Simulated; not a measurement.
Program: an electronic-structure code.

input.yaml

```yaml
accuracy: low
crystal:
  lattice:
    - [7.67918, 0.0, 0.0]
    - [3.83959, 6.650365, 0.0]
    - [0.0, 0.0, 20.868765]
  atoms:
    - { symbol: H, position: [0.1666667, 0.1666667, 0.0479185] }
    - { symbol: H, position: [0.6666667, 0.1666667, 0.0479185] }
    - { symbol: H, position: [0.1666667, 0.6666667, 0.0479185] }
    - { symbol: H, position: [0.6666667, 0.6666667, 0.0479185] }
    - { symbol: Si, position: [0.1666667, 0.1666667, 0.1197963] }
    - { symbol: Si, position: [0.6666667, 0.1666667, 0.1197963] }
    - { symbol: Si, position: [0.1666667, 0.6666667, 0.1197963] }
    - { symbol: Si, position: [0.6666667, 0.6666667, 0.1197963] }
    - { symbol: Si, position: [-0.1666667, 0.3333333, 0.1573525] }
    - { symbol: Si, position: [0.3333333, 0.3333333, 0.1573525] }
    - { symbol: Si, position: [-0.1666667, 0.8333333, 0.1573525] }
    - { symbol: Si, position: [0.3333333, 0.8333333, 0.1573525] }
    - { symbol: Si, position: [-0.1666667, 0.3333333, 0.2700213] }
    - { symbol: Si, position: [0.3333333, 0.3333333, 0.2700213] }
    - { symbol: Si, position: [-0.1666667, 0.8333333, 0.2700213] }
    - { symbol: Si, position: [0.3333333, 0.8333333, 0.2700213] }
    - { symbol: Si, position: [0.0, 0.0, 0.3075776] }
    - { symbol: Si, position: [0.5, 0.0, 0.3075776] }
    - { symbol: Si, position: [0.0, 0.5, 0.3075776] }
    - { symbol: Si, position: [0.5, 0.5, 0.3075776] }
    - { symbol: H, position: [0.0, 0.5, 0.3770594] }
    - { symbol: H, position: [0.5, 0.5, 0.3770594] }
    - { symbol: Cl, position: [0.4998207, 0.8538775, 0.5685148] }
    - { symbol: H, position: [0.3578889, 0.8283509, 0.5900782] }
basis:
  ecutwfc: 420.0
kpoints:
  mp_grid: { grid: [2, 2, 1] }
hamiltonian:
  xc: pbe
  pseudopotentials: { kind: paw, paw: { folder: soft_1 } }
scf:
  occupations: { method: fermi_dirac, width: 0.05 }
  lower_state_search: "off"
  max_iter: 98
md:
  timestep: 0.5
  n_steps: 25
  ensemble: nve
  initial_velocities: zero
  seed: 133934
  initial_site_velocities:
    - { site: 22, velocity: [0.046765, 0.0, -0.055732] }
    - { site: 23, velocity: [0.046765, 0.0, -0.055732] }
  constraints: [{ sites: [0, 1, 2, 3, 4, 5, 6, 7] }]
  temperature: 100000.0
```

Launched with:

```bash
$ dft run input.yaml --threads 1 --pin off --max-ram 3072MiB --backend cpu --events-out ev --progress --plain --runs-dir out
```

What happens when this is run?

The program refused the input.

```
Error: invalid value for `md.temperature`: is set but nothing consumes it — an nve run with initial_velocities: zero has no temperature; set ensemble: nvt_langevin / nvt_nose_hoover / npt_langevin, or initial_velocities: maxwell_boltzmann, or drop the field
```

Run time: the PBE dynamics run behind this (24 atoms in its input) lasted 0.04 s of wall time on one thread of AMD EPYC 7R43 (Zen 3). The host was shared, and the program was a development build.
